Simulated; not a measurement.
Correlation energies from several functionals, in hartree. Species: Og [Rn] 5f14 6d10 7s2 7p6; Cl16+ 1s1; Pb14+ [Xe] 4f14. Method: non-relativistic Kohn-Sham, PBE, spin-polarised, spherical densities, point nucleus; computed with a radial shooting solver on a logarithmic mesh with Libxc functionals. Every spin shell is full or empty, so the densities are truly spherical. Functionals are evaluated on that one density, not self-consistently.

functional,Og,Cl16+,Pb14+
PW92,-12.886,-0.057300,-7.6548
VWN5,-12.934,-0.057216,-7.6853
PZ,-12.908,-0.057916,-7.6659
Wigner,-6.4050,0,-3.7409
Chachiyo,-12.761,-0.056938,-7.5832
PBE,-7.8584,-0.0060972,-4.3646
PBEsol,-8.7232,-0.0086936,-4.8982
P86,-8.7845,-0.019450,-4.9459
PW91,-8.3903,-0.0099991,-4.7192
OP (B88),-6.4979,0,-3.8083
TPSS,-7.8527,0,-4.3653
SCAN,-7.9069,0,-4.3931
r2SCAN,-7.9113,0,-4.4090
B95,-9.8547,0,-5.5844
Tao-Mo,-7.7220,0,-4.2713

Time and hardware: 3 timed runs behind this needed 0.08 to 0.55 s of wall time each, on one thread (processor not recorded).
